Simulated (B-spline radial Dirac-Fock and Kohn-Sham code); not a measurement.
## Compton profile of Fm⁹³⁺

System: the Fm⁹³⁺ ion, [He] 2s2 2p3.

These are calculated numbers from a radial B-spline solver; the model is the impulse approximation on relativistic Hartree-Fock (Dirac-Fock) wave functions, averaged over the configuration. pz is in atomic units of momentum; subshell profiles are per electron, for a selection of subshells; open shells are spread over both j values by their weights.

| pz | J total | J 1s1/2 | J 2p1/2 | J 2p3/2 |
| --- | --- | --- | --- | --- |
| 0 | 0.09560 | 0.00644 | 0.0108 | 0.0133 |
| 1.4 | 0.09540 | 0.00644 | 0.0108 | 0.0133 |
| 1.6 | 0.09534 | 0.00644 | 0.0108 | 0.0133 |
| 1.8 | 0.09527 | 0.00644 | 0.0108 | 0.0133 |
| 2 | 0.09520 | 0.00644 | 0.0108 | 0.0133 |
| 2.5 | 0.09497 | 0.00644 | 0.0108 | 0.0133 |
| 3 | 0.09469 | 0.00643 | 0.0108 | 0.0133 |
| 4 | 0.09399 | 0.00642 | 0.0108 | 0.0133 |
| 5 | 0.09310 | 0.00641 | 0.0108 | 0.0133 |
| 7 | 0.09077 | 0.00638 | 0.0108 | 0.0132 |
| 10 | 0.08607 | 0.00631 | 0.0107 | 0.0131 |
| 15 | 0.07585 | 0.00615 | 0.0104 | 0.0125 |
| 20 | 0.06419 | 0.00593 | 0.00985 | 0.0114 |
| 30 | 0.04250 | 0.00537 | 0.00790 | 0.00809 |
| 40 | 0.02743 | 0.00471 | 0.00561 | 0.00488 |
| 60 | 0.01308 | 0.00338 | 0.00234 | 0.00143 |
| 100 | 0.004566 | 0.00154 | 0.000408 | 0.000135 |

J(0) = 0.09560. The 2s1/2 subshell gives the largest part, 47 %.

Mean momentum ⟨p⟩ by subshell (a.u.): 1s1/2 133, 2s1/2 48.3, 2p1/2 61.8, 2p3/2 47.2.
